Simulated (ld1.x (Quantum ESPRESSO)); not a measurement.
**Plane-wave convergence, ultrasoft potential for Tc**

technetium, ultrasoft, made with ld1.x (Quantum ESPRESSO) 7.5 (PBE, fully relativistic). Core [Kr], reference 4d5 5s2 5p0. Waves: 5s (bound): rcut 2.50, rcutus 3.00 bohr; 5s channel at 0.55 Ry: rcut 2.50, rcutus 3.00 bohr; 5p (bound, empty): rcut 2.40, rcutus 2.95 bohr; 5p channel at 1.55 Ry: rcut 2.40, rcutus 2.95 bohr; 4d (bound): rcut 2.15, rcutus 2.55 bohr; 4d channel at 0.8 Ry: rcut 2.15, rcutus 2.55 bohr; 4f channel at 0.05 Ry: rcut 2.00, rcutus 2.55 bohr; 4f channel at 1.1 Ry: rcut 2.00, rcutus 2.55 bohr. Local part: all-electron potential smoothed inside 2.90 bohr (lloc = -1). Core correction: a·sin(br)/r model core, default radius (core density twice the valence density). Augmentation charge: PSQ, radius 1.75 bohr.

Open shells are filled in proportion to 2j + 1 (rel_dist='average').

The pseudo-atom Hamiltonian at the reference potential is diagonalised in spherical Bessel functions j_l(qr) that vanish at 20 bohr, with q² up to the cutoff. All-electron valence levels (Ry): 5s -0.3706, 5p1/2 -0.1096, 5p3/2 -0.0999, 4d3/2 -0.5023, 4d5/2 -0.4813.

Question: How do the lowest levels (Ry) of each channel move with the cutoff, and are there ghosts?

Answer:

```json
{"cutoff (Ry)": "8", "s #1": "-0.3707", "p1/2 #1": "-0.1096", "p1/2 #2": "0.0459", "p3/2 #1": "-0.0999", "p3/2 #2": "0.0478", "d3/2 #1": "-0.4616", "d3/2 #2": "0.0568", "d5/2 #1": "-0.4410", "f5/2 #1": "0.1081", "f5/2 #2": "0.2271", "f7/2 #1": "0.1081", "Σ f·Δε (mRy)": "202.7"}
{"cutoff (Ry)": "10", "s #1": "-0.3707", "p1/2 #1": "-0.1096", "p1/2 #2": "0.0459", "p3/2 #1": "-0.0999", "p3/2 #2": "0.0478", "d3/2 #1": "-0.4874", "d3/2 #2": "0.0565", "d5/2 #1": "-0.4665", "f5/2 #1": "0.1081", "f5/2 #2": "0.2271", "f7/2 #1": "0.1081", "Σ f·Δε (mRy)": "74.2"}
{"cutoff (Ry)": "12", "s #1": "-0.3707", "p1/2 #1": "-0.1096", "p1/2 #2": "0.0459", "p3/2 #1": "-0.0999", "p3/2 #2": "0.0478", "d3/2 #1": "-0.4977", "d3/2 #2": "0.0562", "d5/2 #1": "-0.4767", "f5/2 #1": "0.1081", "f5/2 #2": "0.2270", "f7/2 #1": "0.1081", "Σ f·Δε (mRy)": "23.0"}
{"cutoff (Ry)": "15", "s #1": "-0.3707", "p1/2 #1": "-0.1096", "p1/2 #2": "0.0459", "p3/2 #1": "-0.0999", "p3/2 #2": "0.0478", "d3/2 #1": "-0.5012", "d3/2 #2": "0.0561", "d5/2 #1": "-0.4802", "f5/2 #1": "0.1081", "f5/2 #2": "0.2270", "f7/2 #1": "0.1081", "Σ f·Δε (mRy)": "5.7"}
{"cutoff (Ry)": "18", "s #1": "-0.3707", "p1/2 #1": "-0.1096", "p1/2 #2": "0.0459", "p3/2 #1": "-0.0999", "p3/2 #2": "0.0478", "d3/2 #1": "-0.5021", "d3/2 #2": "0.0558", "d5/2 #1": "-0.4810", "f5/2 #1": "0.1081", "f5/2 #2": "0.2270", "f7/2 #1": "0.1081", "Σ f·Δε (mRy)": "1.4"}
{"cutoff (Ry)": "21", "s #1": "-0.3707", "p1/2 #1": "-0.1096", "p1/2 #2": "0.0459", "p3/2 #1": "-0.0999", "p3/2 #2": "0.0478", "d3/2 #1": "-0.5021", "d3/2 #2": "0.0557", "d5/2 #1": "-0.4811", "f5/2 #1": "0.1081", "f5/2 #2": "0.2270", "f7/2 #1": "0.1081", "Σ f·Δε (mRy)": "1.3"}
{"cutoff (Ry)": "25", "s #1": "-0.3707", "p1/2 #1": "-0.1096", "p1/2 #2": "0.0459", "p3/2 #1": "-0.0999", "p3/2 #2": "0.0478", "d3/2 #1": "-0.5022", "d3/2 #2": "0.0556", "d5/2 #1": "-0.4812", "f5/2 #1": "0.1081", "f5/2 #2": "0.2270", "f7/2 #1": "0.1081", "Σ f·Δε (mRy)": "0.6"}
{"cutoff (Ry)": "30", "s #1": "-0.3707", "p1/2 #1": "-0.1096", "p1/2 #2": "0.0459", "p3/2 #1": "-0.0999", "p3/2 #2": "0.0478", "d3/2 #1": "-0.5023", "d3/2 #2": "0.0556", "d5/2 #1": "-0.4813", "f5/2 #1": "0.1081", "f5/2 #2": "0.2270", "f7/2 #1": "0.1081", "Σ f·Δε (mRy)": "0.2"}
{"cutoff (Ry)": "35", "s #1": "-0.3707", "p1/2 #1": "-0.1096", "p1/2 #2": "0.0459", "p3/2 #1": "-0.0999", "p3/2 #2": "0.0478", "d3/2 #1": "-0.5023", "d3/2 #2": "0.0556", "d5/2 #1": "-0.4813", "f5/2 #1": "0.1081", "f5/2 #2": "0.2270", "f7/2 #1": "0.1081", "Σ f·Δε (mRy)": "0.1"}
{"cutoff (Ry)": "400", "s #1": "-0.3707", "p1/2 #1": "-0.1096", "p1/2 #2": "0.0459", "p3/2 #1": "-0.0999", "p3/2 #2": "0.0478", "d3/2 #1": "-0.5023", "d3/2 #2": "0.0556", "d5/2 #1": "-0.4813", "f5/2 #1": "0.1081", "f5/2 #2": "0.2270", "f7/2 #1": "0.1081", "Σ f·Δε (mRy)": "0.0"}
```

Result: no extra level below or beside the all-electron valence levels (s, p1/2, p3/2, d3/2, d5/2, f5/2, f7/2 tested); 10 mRy is reached at 15 Ry and 1 mRy at 25 Ry.

Test run stopped at test 1 of 7 (negative rho).

Time and hardware: the run behind this took 2.8 s of wall time on one thread (processor not recorded).
